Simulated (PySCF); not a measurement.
From results back to the method.

C₂H₁₀BOP.
Geometry (PBE0-D3(BJ)/def2-SVP, Å), atoms numbered from 1 in this order:
```xyz
15
C2H10BOP angstrom
C     -2.5140    0.0425    0.6316
C     -1.2800   -0.7320    0.2271
O     -0.1828    0.1296    0.1623
B      1.0624   -0.4804   -0.1724
P      2.4252    0.9630   -0.0631
H     -3.3944   -0.6158    0.6867
H     -2.7220    0.8416   -0.0963
H     -2.3674    0.5119    1.6165
H     -1.0896   -1.5498    0.9538
H     -1.4467   -1.2244   -0.7541
H      1.5436   -1.2827    0.6355
H      1.2341   -0.8476   -1.3397
H      2.6584    1.6156    1.1733
H      2.3266    2.0922   -0.9141
H      3.7313    0.5189   -0.3731
```

The closed-shell ground state was solved 7 times with PySCF (density fitting, gas phase), always in the pcSseg-1 basis (142 functions), with these functionals: B3LYP, BHandHLYP, HF, KT2, LC-wPBE, mPW1PW91 and wB97X-D.

```json
{"row": "P", "total energy (Eh)": "-523.5924", "HOMO (eV)": "-6.48", "LUMO (eV)": "0.24", "dipole (D)": "3.58"}
{"row": "Q", "total energy (Eh)": "-529.3926", "HOMO (eV)": "-5.14", "LUMO (eV)": "-0.74", "dipole (D)": "3.50"}
{"row": "R", "total energy (Eh)": "-523.4102", "HOMO (eV)": "-9.10", "LUMO (eV)": "2.53", "dipole (D)": "3.75"}
{"row": "S", "total energy (Eh)": "-523.5045", "HOMO (eV)": "-7.88", "LUMO (eV)": "1.20", "dipole (D)": "3.62"}
{"row": "T", "total energy (Eh)": "-523.5600", "HOMO (eV)": "-8.34", "LUMO (eV)": "2.05", "dipole (D)": "3.62"}
{"row": "U", "total energy (Eh)": "-521.7827", "HOMO (eV)": "-10.13", "LUMO (eV)": "3.41", "dipole (D)": "3.65"}
{"row": "V", "total energy (Eh)": "-523.6544", "HOMO (eV)": "-6.24", "LUMO (eV)": "0.02", "dipole (D)": "3.55"}
```

Which functional belongs to which row?

P = mPW1PW91, Q = KT2, R = LC-wPBE, S = BHandHLYP, T = wB97X-D, U = HF, V = B3LYP. By rising HOMO–LUMO gap: KT2 (GGA) 4.40 eV; B3LYP (global hybrid, 20 % exact exchange) 6.26 eV; mPW1PW91 (global hybrid, 25 % exact exchange) 6.72 eV; BHandHLYP (global hybrid, 50 % exact exchange) 9.08 eV; wB97X-D (range-separated hybrid) 10.39 eV; LC-wPBE (range-separated hybrid) 11.63 eV; HF (all exact exchange) 13.54 eV. Total energies of different functionals aren't bounds to one another; each is stationary for its own functional.

One conformer stands for the species.

Note: wB97X-D ran without an empirical dispersion term, which enters the total energy and its gradient alone.

Wall time of the runs with 15 atoms in the input: HF/pcSseg-1 NMR shielding, 4.9 s; B3LYP/pcSseg-1 NMR shielding, 11 s; mPW1PW91/pcSseg-1 NMR shielding, 12 s; BHandHLYP/pcSseg-1 NMR shielding, 13 s; KT2/pcSseg-1 NMR shielding, 16 s; wB97X-D/pcSseg-1 NMR shielding, 17 s; LC-wPBE/pcSseg-1 NMR shielding, 25 s. They ran on one thread of Arm Neoverse V1 or Arm Neoverse V2. The times give a sense of scale, and aren't a controlled comparison. The hosts were shared with other jobs, which can slow a run.
